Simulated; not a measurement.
Basis-set extrapolation for `C#C[SiH2]S` (PBE0-D4/def2-TZVP geometry, frozen core). Multiplicity 1, RHF reference.

```tsv
	def2-TZVPP	def2-QZVPP
HF	-764.556978	-764.580382
MP2 correlation	-0.598436	-0.643002
CCSD(T) correlation	-0.670738	not run
```

Energies in hartree. Use E(X) = E(∞) + A·exp(−7.88·√X) for Hartree–Fock and E(X) = E(∞) + B·X^(−2.97) for correlation, with X = 3 and 4, and add CCSD(T) minus MP2 of the smaller set to the MP2 limit.

Task: What is the CCSD(T) energy at the basis-set limit?

Result: HF limit: -764.580382 + (-0.023404) × 0.13774 = -764.58361. MP2 limit: -0.643002 + (-0.044566) × 0.74074 = -0.67601. Higher-order term: -0.670738 − (-0.598436) = -0.07230. Total: -765.33192 hartree, 2.84 eV below CCSD(T)/def2-TZVPP.

Wall times of runs on this molecule (8 atoms): PBE0-D4/def2-TZVPP single point, 3.2 s; PBE0-D4/def2-TZVP vibrational analysis, 2 min. They ran on 2 threads of Arm Neoverse V1. The hosts were shared with other jobs. The program was a development build.
